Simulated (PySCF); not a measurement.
silylphosphine (H5PSi), singlet, at a GFN2-xTB geometry.

Input for PySCF:
```python
from pyscf import gto, scf

mol = gto.M(
    atom='''
Si   -1.05846784    0.09179922    0.22155758
P     1.09953350   -0.07240592   -0.33991659
H    -1.78374110   -0.88506019   -0.58934952
H    -1.47836332    1.45493704   -0.09998404
H    -1.30634760   -0.17269873    1.64099048
H     1.32050240   -1.26744102    0.31993206
H     1.57349692    0.67116259    0.72535376
''',
    basis='3-21g',
    verbose=4,
)

mf = scf.RHF(mol)
mf.kernel()
```

### Question
What HOMO energy does HF/3-21G (PySCF) give?

### Answer
-9.99 eV

### Question
What dipole moment does HF/3-21G give?

### Answer
1.49 D

### Question
What HOMO-LUMO gap does HF/3-21G give?

### Answer
13.67 eV

### Question
Predict the number of basis functions from HF/3-21G.

### Answer
36

### Question
What total energy does HF/3-21G give?

### Answer
-629.2604 Eh

### Question
Estimate the nuclear repulsion energy that HF/3-21G returns for this input.

### Answer
91.4630 Eh
